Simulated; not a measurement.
Coupled-cluster diagnostics for CH7B3O (relaxed from a model of B3H7(CO), whose bonding it doesn't keep).

Geometry of the singlet (PBE0-D4/def2-SVP):

```xyz
12

B     1.118    0.319    0.211
B    -0.505    0.849    0.648
H     0.615    1.528    0.436
B    -0.277   -0.860    0.011
C    -0.679   -0.851   -1.465
O    -0.976   -0.840   -2.554
H     0.557   -1.738    0.136
H     1.853    0.031    1.122
H     1.604    0.449   -0.893
H    -0.760    0.881    1.826
H    -1.276    1.388   -0.117
H    -1.275   -1.157    0.640
```

Correlated methods freeze 5 core orbitals.

Q: Estimate the CCSD(T) correlation energy, the shares of MP2 and (T), T1 and the reference's ⟨S²⟩ for: charge 0, singlet, own geometry in def2-TZVPP; and the rough time on 4 threads of Arm Neoverse V2 on a shared host.

A: 
```csv
state,basis,correlation (eV),MP2 share (%),(T) share (%),T1,⟨S²⟩ (pure),wall time
"charge 0, singlet, own geometry",def2-TZVPP,-22.538,90.9,4.4,0.016,0.00 (0.00),4.8 min
```
Customary marks for T1 are 0.02 (closed shells), 0.045 (open shells) and about 0.05 (3d metals). T1 stays under 0.02 throughout.
